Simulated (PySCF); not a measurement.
**Calculated NMR data**

- NMR shieldings at PBE0/pcSseg-1/GIAO
- GFN2-xTB geometry
- run in PySCF 2.14.0 with density-fitted response routines
- non-relativistic Hamiltonian, single conformer, no solvent model, averaged over atoms made equivalent by symmetry, fast rotation or ring inversion

δ = σ(ref) − σ, references computed at the same level: $^{1}$H, $^{13}$C vs TMS. Splittings of carbon signals by F and P are missing where no couplings were computed. Where no couplings were computed, multiplicities follow the n + 1 count of equivalent neighbours, and m marks all less simple cases (inequivalent or close neighbours, rings, F or P nearby). Shifts are as computed. Against solution values, carbons near 30 ppm lie about +3 ppm off and those near 130 ppm about +5 ppm; carbons on Cl a further +6 ppm. Of 1211 compounds with measured shifts, 218 miss one by over three times the rms of a fit or turn the order of signals round; such compounds aren't used in these exercises. Carbons bonded to Cl come out too deshielded.

**1.** SMILES O=P1(C(F)(F)C(F)(F)F)CCC1, C$_{5}$H$_{6}$F$_{5}$OP. $^{1}$H NMR (500 MHz, computed): δ 2.97 (m, 2H), 2.90 (m, 2H), 1.91 (m, 1H), 1.65 (m, 1H). $^{13}$C{$^{1}$H} NMR (computed): δ 128.8, 121.0, 41.6, 11.1.

**2.** SMILES C(C/C(=C\C)C)(Cl)Cl, C$_{6}$H$_{10}$Cl$_{2}$. $^{1}$H NMR (500 MHz, computed): δ 5.80 (q, 1H), 5.71 (t, 1H), 2.82 (d, 2H), 2.01 (s, 3H), 1.76 (d, 3H). $^{13}$C{$^{1}$H} NMR (computed): δ 140.2 (C), 132.0 (CH), 86.2 (CH), 49.6 (CH2), 30.1 (CH3), 16.9 (CH3).

**3.** `C=CN(C)/N=C/C(F)(F)F`, C$_{5}$H$_{7}$F$_{3}$N$_{2}$. $^{1}$H NMR (500 MHz, computed): δ 6.98 (m, 1H), 6.35 (m, 1H), 4.48 (m, 1H), 4.39 (m, 1H), 3.00 (s, 3H). $^{13}$C{$^{1}$H} NMR (computed): δ 149.6, 130.7, 118.4, 90.1, 29.2.

Timing: 3 timed runs behind this (PBE0/pcSseg-1 NMR shielding; inputs of 17 to 18 atoms) took 46 s to 3.1 min of wall time each, on one thread of Intel Xeon Platinum 8259CL (where recorded). Some hosts were shared with other jobs, which can slow a run.
